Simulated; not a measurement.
Charge is removed step by step from the 6p level of neutral roentgenium, starting from [Rn] 5f14 6d10 7s1. All-electron calculation, scalar-relativistic Kohn-Sham, PBEsol, spin-unpolarised, spherical densities, finite nucleus; Fermi nuclear charge, rms radius 6.05 fm (estimated from 0.836 A^(1/3) + 0.57 fm). Program: a radial shooting solver on a logarithmic mesh with Libxc functionals.

| removed (e) | E - E(0) (eV) | eigenvalue (eV) | E minus straight line (eV) |
|---|---|---|---|
| 0 | 0.000 | -56.172 | 0.000 |
| 0.1 | 5.662 | -57.305 | -0.538 |
| 0.2 | 11.439 | -58.459 | -0.962 |
| 0.3 | 17.332 | -59.635 | -1.270 |
| 0.4 | 23.344 | -60.831 | -1.459 |
| 0.5 | 29.476 | -62.046 | -1.527 |
| 0.6 | 35.730 | -63.280 | -1.473 |
| 0.7 | 42.109 | -64.531 | -1.295 |
| 0.8 | 48.613 | -65.799 | -0.992 |
| 0.9 | 55.245 | -67.082 | -0.560 |
| 1 | 62.006 | -68.382 | 0.000 |

Removing the whole electron costs 62.006 eV by Delta-SCF, against 56.172 eV from minus the eigenvalue at the starting occupation. Slater's transition state (half an electron removed) gives 62.046 eV. Integrating minus the eigenvalue over the occupation (Janak's theorem) gives 62.123 eV. In this scalar-relativistic scheme the density is built from large components alone, so the theorem holds only approximately. The mean slope of the eigenvalue, de/dn, is 12.2 eV per electron.

Cost: 11 timed runs behind this took 0.18 to 0.28 s of wall time each (median 0.21 s), on one thread (processor not recorded).
